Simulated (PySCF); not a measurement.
C₃H₉Ge, charge +1, singlet, at a GFN2-xTB geometry (a state made from the parent by changing its charge); PySCF with DF-CAMB3LYP/6-31G**.

Input for PySCF:
```python
from pyscf import gto, scf, dft

mol = gto.Mole()
mol.atom = '''
    C     2.24179960    0.95467985   -0.30867039
    C     1.59912706   -0.22662882    0.25093381
    C     0.60594374   -0.20521044    1.20547533
    Ge   -1.02886502   -0.15190208   -0.23707568
    H     3.30600160    0.91695911   -0.05305008
    H     1.82214256    1.88668458    0.06494793
    H     2.22196757    0.92946703   -1.40174215
    H     1.93871457   -1.18624272   -0.12979799
    H     0.38988272   -1.11917883    1.75162660
    H     0.44296562    0.71536734    1.76117375
    H    -0.86239139   -1.33011980   -1.14172615
    H    -0.87414516    1.17737129   -0.90595940
    H    -2.14267976   -0.26648479    0.75451655
'''
mol.basis = '6-31g**'
mol.charge = 1
mol.verbose = 4
mol.build()

mf = dft.UKS(mol)
mf.xc = 'camb3lyp'
mf = mf.density_fit(auxbasis='def2-universal-jkfit')
mf.kernel()
mf.analyze()
```

The log (banner, timings and long lists left out):

```
PySCF version 2.14.0

[INPUT] verbose = 4
[INPUT] num. atoms = 13
[INPUT] num. electrons = 58
[INPUT] charge = 1
[INPUT] spin (= nelec alpha-beta = 2S) = 0
[INPUT] symmetry False subgroup None
[INPUT] Mole.unit = angstrom
[INPUT] Symbol           X                Y                Z      unit          X                Y                Z       unit  Magmom
[...]
nuclear repulsion = 262.18696576661
number of shells = 57
number of NR pGTOs = 239
number of NR cGTOs = 119
basis = 6-31g**
ecp = {}

******** <class 'pyscf.df.df_jk.DFUKS'> ********
method = DFUKS
initial guess = minao
damping factor = 0
level_shift factor = 0
DIIS = <class 'pyscf.scf.diis.CDIIS'>
diis_start_cycle = 1
diis_space = 8
diis_damp = 0
SCF conv_tol = 1e-09
SCF conv_tol_grad = None
SCF max_cycles = 50
direct_scf = False
number electrons alpha = 29  beta = 29
XC library pyscf.dft.libxc version 7.1.2
    S. Lehtola, C. Steigemann, M. J. T. Oliveira, and M. A. L. Marques,  SoftwareX 7, 1–5 (2018)
XC functionals = camb3lyp
    T. Yanai, D. P. Tew, and N. C. Handy,  Chem. Phys. Lett. 393, 51 (2004)
radial grids:
    Treutler-Ahlrichs [JCP 102, 346 (1995); DOI:10.1063/1.469408] (M4) radial grids

becke partition: Becke, JCP 88, 2547 (1988); DOI:10.1063/1.454033
pruning grids: <function nwchem_prune>
grids dens level: 3
symmetrized grids: False
atomic radii adjust function: <function treutler_atomic_radii_adjust>
small_rho_cutoff = 0
Set gradient conv threshold to 3.16228e-05
tot grids = 151272
******** <class 'pyscf.df.df.DF'> ********
auxbasis = def2-universal-jkfit
Create RSH-DF object <pyscf.df.df.DF object> for omega=0.33
******** <class 'pyscf.df.df.DF'> ********
auxbasis = auxmol.basis = def2-universal-jkfit
init E= -2195.86024401191
cycle= 1 E= -2196.16268912949  delta_E= -0.302  |g|= 0.327  |ddm|= 2.08
cycle= 2 E= -2196.17531856028  delta_E= -0.0126  |g|= 0.317  |ddm|= 0.475
cycle= 3 E= -2196.19890729095  delta_E= -0.0236  |g|= 0.0156  |ddm|= 0.165
cycle= 4 E= -2196.1990228892  delta_E= -0.000116  |g|= 0.00855  |ddm|= 0.0286
cycle= 5 E= -2196.19906059135  delta_E= -3.77e-05  |g|= 0.00302  |ddm|= 0.0105
cycle= 6 E= -2196.19906543886  delta_E= -4.85e-06  |g|= 0.00057  |ddm|= 0.00283
cycle= 7 E= -2196.19906571631  delta_E= -2.77e-07  |g|= 0.000229  |ddm|= 0.000878
cycle= 8 E= -2196.19906576837  delta_E= -5.21e-08  |g|= 9.66e-05  |ddm|= 0.000385
cycle= 9 E= -2196.19906578261  delta_E= -1.42e-08  |g|= 3.74e-05  |ddm|= 0.000223
cycle= 10 E= -2196.19906578556  delta_E= -2.95e-09  |g|= 1.46e-05  |ddm|= 0.000107
cycle= 11 E= -2196.19906578615  delta_E= -5.96e-10  |g|= 8.84e-06  |ddm|= 4.22e-05
Extra cycle  E= -2196.1990657863  delta_E= -1.43e-10  |g|= 7.29e-06  |ddm|= 1.78e-05
converged SCF energy = -2196.1990657863  <S^2> = 1.9634356e-09  2S+1 = 1
**** SCF Summaries ****
Total Energy =                       -2196.199065786297524
Nuclear Repulsion Energy =             262.186965766609660
One-electron Energy =                -3561.781075048437742
Two-electron Energy =                 1103.395043495530217
Two-electron Coulomb Energy =         1201.801118096548180
DFT Exchange-Correlation Energy =      -98.406074601017949
**** MO energy ****
                             alpha | beta                alpha | beta
[...]
To work with the spin densities directly, `use mulliken_meta_spin()` only printing them here.

 ** Mulliken spin pop alpha/beta on meta-lowdin orthogonal AOs **
 ** Mulliken Spin Density (per AO)  **
spin_pop of  0 C 1s       -0.00000
spin_pop of  0 C 2s        0.00000
spin_pop of  0 C 3s       -0.00000
spin_pop of  0 C 2px       0.00000
spin_pop of  0 C 2py       0.00000
spin_pop of  0 C 2pz       0.00000
spin_pop of  0 C 3px      -0.00000
spin_pop of  0 C 3py      -0.00000
spin_pop of  0 C 3pz      -0.00000
spin_pop of  0 C 3dxy      0.00000
spin_pop of  0 C 3dyz      0.00000
spin_pop of  0 C 3dz^2    -0.00000
spin_pop of  0 C 3dxz     -0.00000
spin_pop of  0 C 3dx2-y2   -0.00000
spin_pop of  1 C 1s        0.00000
spin_pop of  1 C 2s       -0.00000
[...]
spin_pop of  3 Ge 4py       0.00000
spin_pop of  3 Ge 4pz       0.00000
spin_pop of  3 Ge 5px       0.00000
spin_pop of  3 Ge 5py       0.00000
spin_pop of  3 Ge 5pz       0.00000
spin_pop of  3 Ge 3dxy     -0.00000
spin_pop of  3 Ge 3dyz     -0.00000
spin_pop of  3 Ge 3dz^2    -0.00000
spin_pop of  3 Ge 3dxz      0.00000
spin_pop of  3 Ge 3dx2-y2   -0.00000
spin_pop of  3 Ge 4dxy      0.00000
spin_pop of  3 Ge 4dyz     -0.00000
spin_pop of  3 Ge 4dz^2    -0.00000
spin_pop of  3 Ge 4dxz      0.00000
spin_pop of  3 Ge 4dx2-y2    0.00000
spin_pop of  3 Ge 5dxy      0.00000
spin_pop of  3 Ge 5dyz     -0.00000
spin_pop of  3 Ge 5dz^2    -0.00000
spin_pop of  3 Ge 5dxz      0.00000
spin_pop of  3 Ge 5dx2-y2    0.00000
spin_pop of  4 H 1s       -0.00000
spin_pop of  4 H 2s       -0.00000
spin_pop of  4 H 2px      -0.00000
spin_pop of  4 H 2py       0.00000
spin_pop of  4 H 2pz      -0.00000
spin_pop of  5 H 1s       -0.00000
spin_pop of  5 H 2s        0.00000
spin_pop of  5 H 2px      -0.00000
spin_pop of  5 H 2py      -0.00000
spin_pop of  5 H 2pz      -0.00000
spin_pop of  6 H 1s       -0.00000
spin_pop of  6 H 2s       -0.00000
spin_pop of  6 H 2px       0.00000
spin_pop of  6 H 2py       0.00000
spin_pop of  6 H 2pz      -0.00000
spin_pop of  7 H 1s        0.00000
spin_pop of  7 H 2s       -0.00000
spin_pop of  7 H 2px      -0.00000
spin_pop of  7 H 2py       0.00000
spin_pop of  7 H 2pz      -0.00000
spin_pop of  8 H 1s       -0.00000
spin_pop of  8 H 2s        0.00000
spin_pop of  8 H 2px       0.00000
spin_pop of  8 H 2py       0.00000
spin_pop of  8 H 2pz      -0.00000
spin_pop of  9 H 1s       -0.00000
spin_pop of  9 H 2s        0.00000
spin_pop of  9 H 2px       0.00000
spin_pop of  9 H 2py       0.00000
spin_pop of  9 H 2pz      -0.00000
spin_pop of  10 H 1s       -0.00000
spin_pop of  10 H 2s        0.00000
spin_pop of  10 H 2px      -0.00000
spin_pop of  10 H 2py      -0.00000
spin_pop of  10 H 2pz       0.00000
spin_pop of  11 H 1s       -0.00000
spin_pop of  11 H 2s        0.00000
spin_pop of  11 H 2px       0.00000
spin_pop of  11 H 2py       0.00000
spin_pop of  11 H 2pz       0.00000
spin_pop of  12 H 1s        0.00000
spin_pop of  12 H 2s       -0.00000
spin_pop of  12 H 2px      -0.00000
spin_pop of  12 H 2py       0.00000
spin_pop of  12 H 2pz       0.00000
 ** Mulliken Spin Density (per atom)  **
spin density of  0 C =      0.00000
spin density of  1 C =     -0.00004
spin density of  2 C =      0.00003
spin density of  3 Ge =      0.00001
spin density of  4 H =     -0.00000
spin density of  5 H =     -0.00000
spin density of  6 H =     -0.00000
spin density of  7 H =      0.00000
spin density of  8 H =     -0.00000
spin density of  9 H =     -0.00000
spin density of  10 H =     -0.00000
spin density of  11 H =     -0.00000
spin density of  12 H =      0.00000
 ** Mulliken pop alpha/beta on meta-lowdin orthogonal AOs **
 ** Mulliken pop       alpha | beta **
In total            29.00000 | 29.00000
 ** Mulliken atomic charges   ( Nelec_alpha | Nelec_beta ) **
charge of  0C =     -0.33416  (     3.16708      3.16708 )
charge of  1C =      0.15234  (     2.92381      2.92385 )
charge of  2C =     -0.29283  (     3.14643      3.14640 )
charge of  3Ge =      0.44805  (    15.77598     15.77597 )
charge of  4H =      0.18346  (     0.40827      0.40827 )
charge of  5H =      0.14290  (     0.42855      0.42855 )
charge of  6H =      0.16415  (     0.41793      0.41793 )
charge of  7H =      0.16609  (     0.41696      0.41696 )
charge of  8H =      0.17127  (     0.41436      0.41436 )
charge of  9H =      0.16610  (     0.41695      0.41695 )
charge of  10H =      0.00504  (     0.49748      0.49748 )
charge of  11H =      0.00147  (     0.49927      0.49927 )
charge of  12H =      0.02614  (     0.48693      0.48693 )

WARN: System has nonzero charge 1; the dipole moment is origin-dependent.
Location of origin: [0. 0. 0.]

Dipole moment(X, Y, Z, Debye):  2.68645, -0.12069,  0.58633
```
